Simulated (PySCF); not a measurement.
## Structure elucidation problem

An unknown has the formula C3H11FOSi4. Its calculated NMR data are:

$^{1}$H NMR (600 MHz, computed): δ 6.00 (m, 2H), 5.99 (m, 2H), 5.68 (m, 1H), 4.99 (m, 1H), 4.28 (t, 3H), 0.14 (q, 2H).

$^{13}$C{$^{1}$H} NMR (computed): δ 183.2 (C), 112.3 (CH2), -9.7 (CH2).

[PySCF 2.14.0 with density-fitted response routines: GFN2-xTB geometry; shielding tensors at PBE0/pcSseg-1 (GIAO); gas phase; relativity neglected; rapidly exchanging positions averaged; one conformer]

Referencing at the same level of theory: $^{1}$H, $^{13}$C vs TMS.

Problem. Propose a structure and justify it.

Solution. 
- Rings plus π bonds: 2 (1 ring in the answer).
- 3 carbon signals for 3 carbons: no two carbons are equivalent.
- Carbon types of the structure: 1 × C, 2 × CH2, leaving 7 H on heteroatoms.
- δC 183.2: fully substituted alkene carbon.
- δC 112.3: terminal =CH2 carbon; an sp2 carbon of a C=C bond.
- δC -9.7: sp3 CH2 bonded to 2 Si; an electropositive neighbour leaves it electron-rich and shielded.
- δH 6.00, 5.99: hydrogen on a silicon bonded to O, Si, in a 4-membered ring.
- δH 5.68, 4.99: hydrogen on a terminal =CH2 carbon; olefinic region.
- δH 4.28: hydrogen on a silicon bonded to C.
- δH 0.14: hydrogen on an sp3 CH2 bonded to 2 Si; an electropositive neighbour shields it, as in TMS itself.

The compound is `C=C(F)[Si]1(C[SiH3])[SiH2]O[SiH2]1`.

The data come from this structure; uniqueness wasn't tested.

Splittings by $^{19}$F in the carbon and heteronuclear signals aren't shown, as no couplings were computed. Shifts are as computed. Against solution values, carbons near 30 ppm lie about +3 ppm off and those near 130 ppm about +5 ppm. Of 1211 compounds with measured shifts, 218 miss one by over three times the rms of a fit or turn the order of signals round; such compounds aren't used in these exercises. Multiplicities follow the n + 1 count of equivalent neighbours, as no J values were calculated; m marks all less simple cases, F and P coupling included.

Time and hardware: the PBE0/pcSseg-1 NMR shielding run behind this (20 atoms in its input) took 1.7 min of wall time on one thread of Arm Neoverse N1, with a peak memory of 1.1 GiB. The host was shared with other jobs.
